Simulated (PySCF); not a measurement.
Species: (H2In-mu-OMe)2, C₂H₁₀In₂O₂.
Structure used (PBE0-D3(BJ)/def2-SVP), in Å, numbered top down from 1:
```xyz
16
C2H10In2O2 angstrom
In     1.3140   -0.5108    1.0676
H      2.0324    1.0305    1.3539
H      1.6448   -2.1181    1.5734
O     -0.8362   -0.2301    1.1351
C     -1.4816    0.6824    1.9809
In    -1.3812   -0.5809   -0.9359
H     -1.9214   -2.2047   -1.0652
H     -1.8963    0.9373   -1.5723
O      0.7868   -0.5856   -1.0364
C      1.5181    0.0387   -2.0567
H     -2.0309    0.1631    2.7873
H     -2.2081    1.3056    1.4279
H     -0.7633    1.3754    2.4567
H      1.9339   -0.7026   -2.7629
H      2.3628    0.6240   -1.6500
H      0.8918    0.7420   -2.6369
```

Computed with PBE0-D3(BJ)/def2-SVP geometry optimisation, gas phase, def2 core potentials past Kr (PySCF).

**Question.** Which atoms are bound to In1, and at what distances?

**Answer.** 4 atoms: H3 1.717 Å, H2 1.724 Å, O4 2.170 Å, O9 2.170 Å. The nearest atom not counted as bound is H15, at 3.13 Å (others tie with it).

**Question.** List the angles at In1.

**Answer.** 
| angle | degrees | distance of the outer atoms (Å) |
| --- | --- | --- |
| H2–In1–H3 | 135.0 | 3.18 |
| H3–In1–O4 | 107.6 | 3.15 |
| H3–In1–O9 | 107.5 | 3.15 |
| H2–In1–O9 | 107.0 | 3.14 |
| H2–In1–O4 | 107.0 | 3.14 |
| O4–In1–O9 | 78.1 | 2.73 |

**Question.** Describe the arrangement about In1 in numbers.

**Answer.** Angles from 78.1° to 135.0°; τ4 = (360° − α − β)/141° = 0.83 with α and β the two widest (0 for a square, 1 for a tetrahedron).

**Question.** What are the other bond lengths?

**Answer.** O4–C5, O9–C10 1.402 Å; C5–H11 and 5 like bonds 1.105 Å.

**Question.** Give some angles away from the centre.

**Answer.** In1–O4–C5 124.0°, In1–O4–In6 101.4°.

**Question.** What are the rotational constants (commonest isotopes, rigid rotor)?

**Answer.** A = 1673, B = 711.2, C = 538.6 MHz: an asymmetric top.

Point group: near C2v, missed by 0.19 Å at most; the miss may be what the optimiser left on a soft mode (C2 holds within 0.08 Å). Charge 0, singlet. Whether it is a minimum is left open (no frequencies).

The run took 4.1 min of wall time on Arm Neoverse V1, one thread (shared host), and the process peaked at 0.64 GiB of memory. These figures are those of the optimisation.

One conformer stands for the species.
